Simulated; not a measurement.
Species: U46+. Configuration: [Kr] 4d10. Method: scalar-relativistic Kohn-Sham, LDA (Slater exchange, VWN5 correlation), spin-polarised, spherical densities, finite nucleus; Fermi nuclear charge, rms radius 5.8571 fm; computed with a radial shooting solver on a logarithmic mesh with Libxc functionals.

X-ray form factor f0, the Fourier transform of the density (f0(0) = 46):

sin(theta)/lambda (1/angstrom),f0 (electrons)
0.05,45.954
0.1,45.816
0.15,45.587
0.2,45.270
0.25,44.867
0.3,44.382
0.4,43.185
0.5,41.721
0.6,40.039
0.8,36.238
1,32.216
1.25,27.438
1.5,23.372
2,17.831

Run time: the run behind this took 0.19 s of wall time on one thread (processor not recorded).
